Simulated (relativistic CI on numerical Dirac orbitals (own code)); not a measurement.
**Bh LXXXIII: sensitivity of the levels to the model**

Base calculation: Dirac-Coulomb-Breit CI, separate exchange-only KLI orbitals for each configuration, QED by a radiative potential, unscaled Slater integrals.

Configurations in the expansion (outside the closed core [Ne]): 3s²3p⁶3d⁷, 3s²3p⁵3d⁸, 3s²3p⁴3d⁹, 3s3p⁶3d⁸, 3p⁶3d⁹, 3s3p⁵3d⁹, 3s²3p⁶3d⁶4s, 3s²3p⁶3d⁶4p, 3s²3p⁴3d⁸4s, 3s²3p⁶3d⁶4d, 3s²3p⁵3d⁷4s, 3s²3p⁶3d⁶4f, 3s²3p⁴3d⁸4p, 3s²3p⁶3d⁵4s², 3s²3p⁵3d⁷4p, 3s²3p⁶3d⁶5s. Levels of other configurations are missing.

Variants: (1) configuration mixing switched off. Shifts of the energy above 3s²3p⁶3d⁷ ⁴F9/2, in eV, for the lowest level and the first level of each name with at least 55 % of one term (blank where a level changes its place among those of its configuration and J or its character, or is not in the variant):

| Level | Base | Δ(1) |
| --- | --- | --- |
| 3s²3p⁶3d⁷ ⁴F9/2 | 0.00 | 0.00 |
| 3s²3p⁶3d⁷ ⁴F7/2 | 389.76 | -0.25 |
| 3s²3p⁶3d⁷ ²H11/2 | 409.95 | -0.56 |
| 3s²3p⁶3d⁷ ²F7/2 | 425.29 | +0.29 |
| 3s²3p⁶3d⁷ ²F5/2 | 431.14 | +0.49 |
| 3s²3p⁶3d⁷ ²D3/2 | 463.53 | +1.78 |
| 3s²3p⁶3d⁷ ⁴F5/2 | 789.71 | -0.14 |
| 3s²3p⁵3d⁸ ⁴G°11/2 | 956.15 | -0.55 |
| 3s²3p⁵3d⁸ ⁴F°9/2 | 986.00 | +0.10 |
| 3s²3p⁵3d⁸ ²P°1/2 | 1007.91 | +0.30 |
| 3s²3p⁵3d⁸ ²P°3/2 | 1033.14 | +0.69 |
| 3s²3p⁵3d⁸ ⁴G°9/2 | 1357.09 | -0.43 |
| 3s²3p⁵3d⁸ ²H°11/2 | 1386.90 | -0.43 |
| 3s²3p⁵3d⁸ ²G°9/2 | 1420.86 | +0.11 |

At this charge energies of transitions that change n are usually good to better than 1 %, and those within a shell (Δn = 0) to a few per cent.

Ionisation energy from the two ground configurations alone: base 11562.7 eV. The NIST ASD value (theoretical) is 11560 eV.

LS names give the leading component of a level, which can be under half, so a name can repeat, a term be missing and a line seem to break the LS rules.

Time and hardware: of two timed runs behind this, the shorter took 2.2 s of wall time and the longer 2.3 s, on one thread (processor not recorded).
